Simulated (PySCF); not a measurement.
Level of theory: PySCF with PBE0-D3(BJ)/def2-TZVP. Isolated molecules, 0 K electronic values unless said otherwise. One relaxed conformer stands for a flexible species; it need not be the lowest. Excitations are Tamm–Dancoff values on a coarser integration grid. The basis has no diffuse functions, so Rydberg states are missing or too high.

Reference species (SMILES): `C1C(C1)S` (H–S–C–C torsion 37°) (neutral, multiplicity 1).

```yaml
S1 oscillator strength: 0.001
T1 excitation (TDA): 4.69 eV
HOMO–LUMO gap: 6.96 eV
S1–T1 gap (TDA): 0.55 eV
```

After one change: the S1 oscillator strength stays essentially unchanged; the T1 excitation (TDA) falls by 2.75 eV; the HOMO–LUMO gap falls by 2.63 eV; the S1–T1 gap (TDA) stays essentially unchanged.

**Question.** Name the change that produced these shifts. The new species is one of these.
A. `C1CSC1`
B. `C=C(C)S` (C–C–S–H torsion 0°)
C. `C=CCS` (C–C–C–S torsion -119°, C–C–S–H torsion 57°)
D. `CCC=S` (C–C–C–S torsion 120°)

**Answer.** D, `CCC=S` (C–C–C–S torsion 120°)
